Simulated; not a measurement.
The hassium ion Hs5+, 103 electrons, occupied as [Rn] 5f14 6d2 7p1 (not the ground configuration). All-electron calculation, Dirac Kohn-Sham, LDA (Slater exchange, Perdew-Wang correlation), spin-unpolarised, spherical densities, point nucleus; open shells fill j = l - 1/2 first. Program: a radial shooting solver on a logarithmic mesh with Libxc functionals.

Spin-orbit splittings of the eigenvalues, e(l+1/2) - e(l-1/2), with zeta = 2 splitting/(2l+1) and mean radii in bohr:

2p: occ. 6; splitting (eV) 8857; zeta (eV) 5905; <r> j=l-1/2 0.03383; <r> j=l+1/2 0.04656
3p: occ. 6; splitting (eV) 2125; zeta (eV) 1416; <r> j=l-1/2 0.1056; <r> j=l+1/2 0.1283
3d: occ. 10; splitting (eV) 378.0; zeta (eV) 151.2; <r> j=l-1/2 0.1095; <r> j=l+1/2 0.1158
4p: occ. 6; splitting (eV) 596.5; zeta (eV) 397.7; <r> j=l-1/2 0.2404; <r> j=l+1/2 0.2825
4d: occ. 10; splitting (eV) 99.52; zeta (eV) 39.81; <r> j=l-1/2 0.2743; <r> j=l+1/2 0.2857
4f: occ. 14; splitting (eV) 28.82; zeta (eV) 8.235; <r> j=l-1/2 0.2656; <r> j=l+1/2 0.2709
5p: occ. 6; splitting (eV) 166.3; zeta (eV) 110.9; <r> j=l-1/2 0.4973; <r> j=l+1/2 0.5824
5d: occ. 10; splitting (eV) 23.86; zeta (eV) 9.546; <r> j=l-1/2 0.6223; <r> j=l+1/2 0.6490
5f: occ. 14; splitting (eV) 4.541; zeta (eV) 1.297; <r> j=l-1/2 0.7881; <r> j=l+1/2 0.8076
6p: occ. 6; splitting (eV) 32.18; zeta (eV) 21.45; <r> j=l-1/2 1.098; <r> j=l+1/2 1.318
6d: occ. 2; splitting (eV) 3.013; zeta (eV) 1.205; <r> j=l-1/2 1.640; <r> j=l+1/2 1.714
6f: occ. 0; splitting (eV) 0.2803; zeta (eV) 0.08008; <r> j=l-1/2 2.780; <r> j=l+1/2 2.817
7p: occ. 1; splitting (eV) 6.824; zeta (eV) 4.549; <r> j=l-1/2 2.428; <r> j=l+1/2 2.794
7d: occ. 0; splitting (eV) 0.8224; zeta (eV) 0.3289; <r> j=l-1/2 3.477; <r> j=l+1/2 3.577

Run time: the calculation behind this took 0.24 s (wall time) on one thread of Arm Neoverse V2. The host was shared, so the time is rough.
